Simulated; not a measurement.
The numbers below are computed, except where a source is named.
The carbon ion C3+, 3 electrons, occupied as [He] 2s1. Level of theory: Dirac Kohn-Sham, exchange-only LDA, spin-unpolarised, spherical densities, finite nucleus; Fermi nuclear charge, rms radius 2.4702 fm (a radial shooting solver on a logarithmic mesh with Libxc functionals).

Radial electron density D(r) = 4 pi r^2 rho(r):

```
   r/bohr * D(r) (the largest magnitude, 6.12, reaches the edge; | marks zero)
  0.01848 |   *
  0.02257 |     *
  0.02757 |       *
  0.03367 |          *
  0.04113 |              *
  0.05023 |                   *
  0.06135 |                         *
  0.07434 |                               *
   0.0908 |                                       *
   0.1109 |                                              *
   0.1355 |                                                   *
   0.1654 |                                                      *
   0.2021 |                                                     *
   0.2468 |                                               *
   0.2991 |                                      *
   0.3653 |                           *
   0.4461 |                *
   0.5449 |         *
   0.6656 |      *
   0.8129 |      *
   0.9929 |       *
    1.203 |       *
    1.469 |     *
    1.795 |  *
    2.192 |*
    2.677 *
     3.27 *
    3.994 *
```

D(r) has 2 maxima, at r = 0.172, 1.06 bohr, and minima at 0.739 bohr, inside which lie 2.09 electrons.

Cost: the calculation behind this took 0.04 s of wall time on one thread (processor not recorded).
